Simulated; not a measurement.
Consider the ligand exchange at the Sb–O bond: `C[O][SbH][NH2]` + NH₃ → `[NH2][SbH][NH2]` + CH₃OH.

Calculated with an electronic-structure code (gas phase, PBE0-D4/def2-TZVP geometries, no zero-point term in ΔE). CCSD(T)/CBS is the MP2 limit (def2-TZVPP, def2-QZVPP) plus CCSD(T) − MP2 in def2-TZVPP, frozen cores. This one scheme is used for every species. DFT in def2-TZVPP. B3LYP here is the variant with VWN-RPA as its local correlation; programs differ in this. Elements past krypton have def2 core potentials. For Sb outer-core shells are correlated without core-valence functions, which leaves a few kJ/mol of doubt a bond. Each species was taken in one conformer, which may not be the lowest.

Question: Is it downhill or uphill in electronic energy at CCSD(T)/CBS, and by how much? (Estimate.)

Answer: The calculation gave: Uphill: ΔE = +36.7 kJ/mol.

Question: What do these levels give: PBE0-D4, B3LYP-D4, ωB97M-V, B2PLYP, r2SCAN, HF/def2-TZVPP, SCS-MP2/def2-TZVPP, CCSD/def2-TZVPP, MP2/def2-QZVPP, SCS-MP2/def2-QZVPP, MP2/CBS(def2), CCSD/CBS(def2)? (Best estimate.)

Answer: the program gave: PBE0-D4 33.7, B3LYP-D4 39.2, ωB97M-V 36.3, B2PLYP 37.3, r2SCAN 37.7, HF/def2-TZVPP 31.3, SCS-MP2/def2-TZVPP 36.3, CCSD/def2-TZVPP 33.2, MP2/def2-QZVPP 38.1, SCS-MP2/def2-QZVPP 37.7, MP2/CBS(def2) 38.5, CCSD/CBS(def2) 35.3 kJ/mol.

Largest T1 diagnostic among the species: 0.014.

In def2-TZVPP, CCSD(T) changes the Hartree–Fock value by +3.3 kJ/mol (the triples alone add +1.4 kJ/mol) and MP2 changes it by +5.1 kJ/mol. From PBE to PBE0 (25 % exact exchange), in def2-TZVPP and without D4, ΔE moves by −3.4 kJ/mol.

Wall times of runs on species here (4 to 10 atoms): PBE0-D4/def2-TZVPP single point (4 runs), 0.46 to 2.9 s each on 2 to 4 threads; wB97M-V/def2-TZVPP single point (4 runs), 1.9 to 12 s each on 2 to 4 threads; PBE0-D4/def2-TZVP relaxation (4 runs), 2.4 to 29 s each on 2 to 4 threads; CCSD(T)/def2-QZVPP single point (2 runs), 10 to 87 s each on 2 threads. They ran on AMD EPYC 7R13 or Arm Neoverse V1 (where recorded). Some hosts were shared, so the times are rough. The program was a development build.
